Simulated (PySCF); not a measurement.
Several structures and their simulated spectra, in scrambled order.

A. methyl cyclopropanecarboxylate (COC(=O)C1CC1)
B. 1,3,4-Oxdiazole
C. `C(=C)(C)CF`

Spectrum 1. ¹³C{¹H} NMR (computed): δ 182.9 (C), 54.1 (CH3), 15.5 (CH), 11.1 (CH2).

Spectrum 2. ¹³C{¹H} NMR (computed): δ 148.8 (C, d, J = 11.5 Hz), 114.8 (CH2, d, J = 12.4 Hz), 88.5 (CH2, d, J = 231.0 Hz), 20.6 (CH3, d, J = 1.9 Hz).

Spectrum 3. ¹³C{¹H} NMR (computed): δ 158.8 (CH).

PySCF 2.14 calculation with GIAO PBE0/pcSseg-1 shieldings, geometry from GFN2-xTB and J couplings at B3LYP/pcJ-1; no solvent, relativity neglected, single conformer, equivalent nuclei averaged.

Shifts are taken against calculated references (same method and geometry level): TMS for ¹³C. One-bond C–F couplings are unscaled and too large by tens of Hz. Shifts are as computed. Against solution values, carbons near 30 ppm lie about +3 ppm off and those near 130 ppm about +5 ppm. Of 1211 compounds with measured shifts, 218 miss one by over three times the rms of a fit or turn the order of signals round; such compounds aren't used in these exercises. For the larger molecules the spin–dipole term is left out of H,H and C,H couplings.

Which spectrum belongs to which compound?

Results:

1–A, 2–C, 3–B.

- Spectrum 1 (A): 4 ¹³C signals; δC 182.9 is an ester carbonyl carbon; δC 54.1 is a methyl carbon bonded to O.
- Spectrum 2 (C): 4 ¹³C signals; δC 148.8 is a fully substituted alkene carbon; δC 114.8 is a terminal =CH2 carbon.
- Spectrum 3 (B): a single ¹³C signal, at 158.8 ppm (aromatic CH between two ring heteroatoms).

Wall times: PBE0/pcSseg-1 NMR shielding (3 runs, 7 to 15 atoms), 5.3 to 40 s each; B3LYP/pcJ-1 indirect spin-spin coupling (2 runs, 7 to 12 atoms), 14 to 22 s each. They ran on one thread (processor not recorded). This isn't a like-for-like benchmark.
